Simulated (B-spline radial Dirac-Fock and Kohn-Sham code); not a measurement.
# Satellites and hypersatellites of the K lines of Cm⁵⁶⁺

System: Cm⁵⁶⁺ in the configuration [Kr] 4d4.

Method: Dirac-Fock ΔSCF + Breit + QED. Computed with a B-spline atomic structure program. Each two-hole energy is an average over J within one jj subconfiguration, not an observable level; in light atoms, where LS coupling holds, the j-resolved values are not observed lines, and for a K spectator the Kα1 hypersatellite is nearly forbidden. Electron correlation is not included.

Lines without a spectator: Kα2 (K-L2) 104584.2 eV, Kα1 (K-L3) 109271.9 eV, Kβ3 (K-M2) 122391.8 eV, Kβ1 (K-M3) 123526.0 eV. Shifts in eV with one spectator hole (a dash: not computed, or left out as unreliable):

| spectator hole | Kα2 | Kα1 | Kβ3 | Kβ1 |
| --- | --- | --- | --- | --- |
| K (1s) | +1516.4 | +1727.7 | +1997.3 | +2050.1 |
| L2 (2p1/2) | +220.7 | +326.9 | – | +555.3 |
| L3 (2p3/2) | +115.6 | +146.3 | +329.2 | – |
| M2 (3p1/2) | – | +59.6 | +102.0 | +123.0 |
| M3 (3p3/2) | +21.48 | – | +70.2 | +75.9 |
| M4 (3d3/2) | +6.50 | +4.92 | – | – |
| M5 (3d5/2) | -0.26 | +6.58 | – | – |
